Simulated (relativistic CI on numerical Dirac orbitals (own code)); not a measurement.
## Energy levels of Es85+

Computed by Dirac-Coulomb-Breit CI, KLI orbitals optimised for each configuration, model QED, unscaled Slater integrals (own radial code, finite nucleus).

Configurations in the expansion (outside the closed core [Ne]): 3s2 3p2, 3s2 3p 3d, 3s 3p3, 3s2 3d2, 3p4, 3s 3p2 3d, 3p2 3d2, 3s 3p 3d2, 3p3 3d, 3s2 3d 4s, 3s2 3d 4p, 3s2 3p 4s, 3s 3p 3d 4s, 3s2 3p 4p, 3p3 4s, 3s 3p 3d 4p. Levels of other configurations are missing.

The lowest level is 3s2 3p2 3P_0, with 67 % of that term; Hund's rules for 3s2 3p2 give 3P with J = 0, in agreement.

```
No.  Configuration  Term  J   E (eV)    %  Next component (%)  Landé g  Lifetime (s)
  1        3s2 3p2    3P  0     0.00   67               33 1S                       
  2        3s2 3p2    3P  1  1510.17  100                        1.477      5.10e-11
  3        3s2 3p2    1D  2  1522.43   66               34 3P    1.140      7.07e-10
  4         3s 3p3   3P°  2  1789.12   48              23 5S°    1.468      1.50e-11
  5         3s 3p3   1P°  1  1820.82   22              21 3D°    1.023      1.74e-13
  6      3s2 3p 3d   3F°  2  1827.65   73              19 1D°    0.752      3.97e-11
  7      3s2 3p 3d   3D°  1  1905.87   35              22 1P°    0.911      1.26e-14
  8      3s 3p2 3d    3D  1  2114.02   48               34 5F    0.460      7.80e-12
  9      3s 3p2 3d    3D  2  2125.64   30               17 3F    1.087      7.83e-12
 10      3s2 3p 3d   3P°  2  2167.74   47              35 3D°    1.268      6.35e-13
 11      3s2 3p 3d   3F°  3  2171.51   47              31 1F°    1.086      7.98e-13
 12      3s 3p2 3d    3D  3  2447.92   39               17 5D    1.316      7.70e-13
 13      3s 3p2 3d    3D  2  2469.58   26               25 3F    1.032      7.25e-13
 14        3s2 3p2    3P  2  3045.21   65               34 1D    1.304      1.12e-11
 15        3s2 3p2    1S  0  3074.78   67               32 3P               1.47e-11
 16         3s 3p3   3D°  2  3280.92   49              44 5S°    1.500      1.36e-13
 17         3s 3p3   3D°  3  3310.29   94     3 3s2 3p 3d 3F°    1.294      2.00e-13
 18         3s 3p3   3P°  0  3320.96   76    23 3s2 3p 3d 3P°               1.42e-13
 19         3s 3p3   1D°  2  3338.84   44    20 3s2 3p 3d 3D°    1.101      6.66e-14
 20         3s 3p3   3P°  1  3343.72   23    19 3s2 3p 3d 3P°    1.225      9.83e-14
 21         3s 3p3   3P°  1  3367.10   34              26 3S°    1.309      1.94e-14
 22      3s2 3p 3d   3F°  3  3394.60   48              38 1F°    1.058      2.96e-14
 23      3s2 3p 3d   3P°  0  3412.07   76       23 3s 3p3 3P°               1.80e-14
 24      3s2 3p 3d   3P°  1  3412.44   36              27 3D°    1.130      1.37e-14
 25         3s 3p3   1D°  2  3415.64   32    29 3s2 3p 3d 3D°    1.043      1.14e-14
 26      3s 3p2 3d    5F  2  3582.40   36               22 3F    1.078      7.25e-13
 27      3s 3p2 3d    5D  0  3588.95   77               17 3P               3.43e-12
 28      3s 3p2 3d    5D  1  3592.09   48               24 5F    1.084      1.01e-12
 29      3s 3p2 3d    5F  3  3600.97   40               36 3F    1.099      8.81e-13
 30      3s 3p2 3d    3G  4  3626.97   33               27 3F    1.119      6.35e-12
```

Energies count from the lowest computed level; ° marks odd parity; lifetimes are radiative, by E1, M1, E2, M2 decay to levels of this space only.

The mean weight of the leading LS term, summed over parents, in these 30 levels is 51 %, and that of the leading jj configuration (from the same eigenvectors) 90 %, so jj coupling describes them better and the LS labels are nominal.

At this charge energies of transitions that change n are usually good to better than 1 %, and those within a shell (Δn = 0) to a few per cent.

LS names give the leading component of a level, which can be under half, so a name can repeat, a term be missing and a line seem to break the LS rules.

The calculation behind this needed 0.71 s of wall time on one thread (processor not recorded).
